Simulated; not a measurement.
Charge is removed step by step from the 4p down level of the tin ion Sn2+, starting from [Ar] 3d10 4s2 4p(up 3, down 3) 4d10 5s2. Method: scalar-relativistic Kohn-Sham, BLYP, spin-polarised, spherical densities, point nucleus; computed with a radial shooting solver on a logarithmic mesh with Libxc functionals. At the starting occupation the eigenvalue is -106.91 eV. Estimate the energy to remove one whole electron from this level, the eigenvalue at the end, and how far E(n) bends from a straight line.

Answer. Delta-SCF 116.08 eV; final eigenvalue -125.58 eV; the deviation from the straight line is -2.333 eV at 0.5 electron removed, the largest on the grid computed. Slater's transition state (half an electron removed) gives 116.09 eV. Integrating minus the eigenvalue over the occupation (Janak's theorem) gives 116.14 eV. In this scalar-relativistic scheme the density is built from large components alone, so the theorem holds only approximately. The mean slope of the eigenvalue, de/dn, is 18.7 eV per electron.

Time and hardware: 5 timed runs behind this took 0.18 to 0.2 s of wall time each (median 0.18 s), on one thread (processor not recorded).
